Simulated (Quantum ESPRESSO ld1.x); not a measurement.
Cs9+, 46 electrons, occupied as [Kr] 4d10.

All-electron calculation, scalar-relativistic Kohn-Sham, BLYP, spin-unpolarised, spherical densities, point nucleus. Program: ld1.x of Quantum ESPRESSO 7.5.

Energy parts (eV):
part                     energy
total                 -211360.2
kinetic                222730.2
electron-nucleus      -505503.6
Hartree                 76550.6
exchange-correlation    -5137.4

Orbitals (lengths in bohr, moments of r in powers of bohr):
\begin{tabular}{lrrr}
orbital & occ. & eigenvalue (eV) & <r^4> \\ \hline
1s & 2 & -35936.669 & 2.245e-06 \\
2s & 2 & -5745.788 & 0.0003775 \\
2p & 6 & -5168.017 & 0.0002741 \\
3s & 2 & -1295.385 & 0.01581 \\
3p & 6 & -1109.453 & 0.01655 \\
3d & 10 & -836.530 & 0.01411 \\
4s & 2 & -345.103 & 0.4201 \\
4p & 6 & -285.214 & 0.5519 \\
4d & 10 & -197.536 & 0.9275 \\
5s & 0 & -134.493 & 8.443 \\
5p & 0 & -116.253 & 11.95 \\
\end{tabular}

The highest occupied level is 4d at -197.54 eV. The density falls to 0.001 e/bohr^3 at r = 2.13 bohr. For comparison, the ionisation energy in NIST's Atomic Spectra Database is 213 eV (measured). In exact Kohn-Sham theory the highest level is minus the ionisation energy, but local and semilocal functionals leave it too shallow, through self-interaction and a potential that decays too fast; potentials with the right tail come closer. Summed over all electrons, <r^2> = 14.16 bohr^2, which gives a Langevin (diamagnetic) susceptibility term of -11.2 x 10^-6 cm^3/mol.

Run time: the run behind this took 1.5 s of wall time on one thread (processor not recorded).
